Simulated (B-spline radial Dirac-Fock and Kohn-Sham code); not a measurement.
Binding energies of No⁴⁸⁺ at several levels of theory

System: nobelium as No⁴⁸⁺ in the configuration [Kr] 4d10 4f8.

The density-functional columns are spherical, spin-unpolarised Dirac-Kohn-Sham results without Breit or QED terms: −ε is minus the orbital energy of the initial state and ΔSCF the difference of two total energies. The reference in the last column comes from relaxed Dirac-Fock hole states (ΔSCF) with Breit and QED corrections and a finite nucleus. All numbers are from a B-spline atomic structure program, in eV; a selection of levels is shown. The Kohn-Sham columns are given as differences from the reference. For the 1s level of heavy atoms much of the gap between ΔSCF and the reference is the Breit and QED part, -1065.4 eV here; for other levels the error of the functional can be larger.

| level | LDA −ε − DF | LDA ΔSCF − DF | Dirac-Fock |
| --- | --- | --- | --- |
| K (1s) | +126.3 | +1077.8 | 151368.0 |
| L1 (2s) | -207.3 | +1.0 | 31377.8 |
| L2 (2p1/2) | -109.6 | +160.1 | 30406.9 |
| L3 (2p3/2) | -183.6 | +16.6 | 23996.5 |
| M1 (3s) | -147.3 | -68.0 | 9783.6 |
| M2 (3p1/2) | -116.4 | -31.2 | 9343.4 |
| M3 (3p3/2) | -120.6 | -47.5 | 7799.6 |
| M4 (3d3/2) | -94.7 | -9.8 | 7132.6 |
| M5 (3d5/2) | -99.1 | -18.0 | 6843.1 |
| N1 (4s) | -82.2 | -39.9 | 4045.3 |
| N2 (4p1/2) | -68.1 | -25.3 | 3840.0 |
| N3 (4p3/2) | -68.5 | -29.9 | 3377.2 |
| N4 (4d3/2) | -49.0 | -9.2 | 3059.1 |
| N5 (4d5/2) | -49.7 | -11.0 | 2974.4 |
| N6,7 (4f) | -40.2 | +1.8 | 2572.9 |

Values without a named source are computed, but for edge energies of neutral atoms, which are taken from tables.
